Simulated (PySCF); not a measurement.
How methods differ on the ionisation energy of Md⁶³⁺

Md⁶³⁺ [Kr] 4d2 [4d3/2^2, M_J = 2] → Md⁶⁴⁺ [Kr] 4d1 [4d3/2^1, M_J = 3/2], as a difference of total energies. Computed with PySCF 2.14 in an even-tempered Gaussian basis (15 s from 12 bohr⁻², ratio 2.8; 14 p from 15 bohr⁻², ratio 2.8; 9 d from 15 bohr⁻², ratio 2.8; 3 f from 55 bohr⁻², ratio 3), with the two-component X2C-1e Hamiltonian. Correlated levels: [Ar] 3d10 frozen; the 88 highest virtual spinors dropped. "Screened" scales the spin-orbit matrix elements by Boettger's factors to mimic the two-electron term; Breit and QED terms are absent.

| method | ionisation energy (eV) |
| --- | --- |
| GHF (spin-free) | 4231.2 |
| GMP2 (spin-free) | 4230.8 |
| GHF (screened spin-orbit) | 4285.5 |
| GMP2 (screened spin-orbit) | 4285.4 |

Breit and QED terms and the two-electron picture change are absent.

The spin-free rows relax to the high-spin LS determinant and lack the spin-orbit shift.

The labels give the starting determinants; with spin-orbit coupling the two ends relaxed to ⟨J²⟩ = 6.00, ⟨L²⟩ = 10.29, ⟨S²⟩ = 1.80 and ⟨J²⟩ = 3.75, ⟨L²⟩ = 6.35, ⟨S²⟩ = 1.10.

For comparison: 4286 ± 19 eV (theoretical estimate listed by NIST; NIST Atomic Spectra Database, ionization energies).
